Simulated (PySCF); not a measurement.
**Cu(AsMe3)H: computed shieldings and shifts**

Cu(AsMe3)H, C3H10AsCu.

Bonds: Cu1-As2 2.321 Å, As2-C3 1.944 Å, As2-C4 1.944 Å, As2-C5 1.944 Å. Cu1 carries H15; C3 carries H6, H7, H8; C4 carries H9, H10, H11; C5 carries H12, H13, H14.

GIAO calculations in PySCF 2.14 on the PBE0-D3(BJ)/def2-SVP structure: isolated species, non-relativistic, equivalent atoms averaged; basis pcSseg-1 (pcSseg-2 on Cu).

(1) Give the isotropic shieldings (ppm) with B3LYP, PBE, PBE0.

(2) And the chemical shifts, against references computed in the same way?

(3) Which part of the shielding of As2 depends on the functional?

(4) What couplings does PBE/pcJ-1 (pcSseg-1 on As, pcSseg-1 on Cu) (without the spin–dipole term) give?

Answers

(1) 
```json
{"atoms": "As2", "environment": "arsenic bonded to 3 C, Cu", "B3LYP": "1364", "PBE": "1353", "PBE0": "1428"}
{"atoms": "Cu1", "environment": "Cu bonded to As, H", "B3LYP": "1356", "PBE": "1201", "PBE0": "1386"}
{"atoms": "C3/C4/C5", "environment": "carbon bonded to As, 3 H", "B3LYP": "165.4", "PBE": "165.5", "PBE0": "171.8"}
{"atoms": "H15", "environment": "hydrogen on a Cu bonded to As", "B3LYP": "28.93", "PBE": "28.78", "PBE0": "28.70"}
{"atoms": "H6/H7/H8/H9/H10/H11/H12/H13/H14", "environment": "hydrogen on a carbon bonded to As", "B3LYP": "30.42", "PBE": "30.21", "PBE0": "30.30"}
{"atoms": "HOMO–LUMO gap (eV)", "environment": "–", "B3LYP": "5.54", "PBE": "3.95", "PBE0": "5.87"}
```

(2) 
```json
{"atoms": "As2", "nucleus, reference": "⁷⁵As, AsH3", "B3LYP": "499", "PBE": "519", "PBE0": "482"}
{"atoms": "C3/C4/C5", "nucleus, reference": "¹³C, TMS", "B3LYP": "13.8", "PBE": "14.6", "PBE0": "12.6"}
{"atoms": "H15", "nucleus, reference": "¹H, TMS", "B3LYP": "2.45", "PBE": "2.42", "PBE0": "2.57"}
{"atoms": "H6/H7/H8/H9/H10/H11/H12/H13/H14", "nucleus, reference": "¹H, TMS", "B3LYP": "0.96", "PBE": "0.98", "PBE0": "0.96"}
```

(3) Diamagnetic: B3LYP 2877, PBE 2877, PBE0 2878 ppm; paramagnetic: B3LYP -1513, PBE -1525, PBE0 -1449 ppm. The diamagnetic part, set mainly by inner electrons, hardly moves; the paramagnetic part goes with low-lying magnetically allowed excitations and carries the spread.

(4) ¹J(C3,H6) = 129.4, ²J(H6,H7) = -11.2, ³J(C3,H9) = 3.5 Hz (averaged over equivalent pairs; isotopes ¹³C, ¹H).

Relativistic effects, spin–orbit coupling among them, are left out; they matter for As and for the light atoms bonded to it.

Cost: 4 timed runs behind this (inputs of 15 atoms) took 34 to 79 s of wall time each, on one thread of Arm Neoverse V1. For example: B3LYP/pcSseg-1 Cu:pcSseg-2 NMR shielding, 34 s; PBE0/pcSseg-1 Cu:pcSseg-2 NMR shielding, 53 s; PBE/pcSseg-1 Cu:pcSseg-2 NMR shielding, 79 s. The times give a sense of scale, and aren't a controlled comparison. The hosts were shared with other jobs.
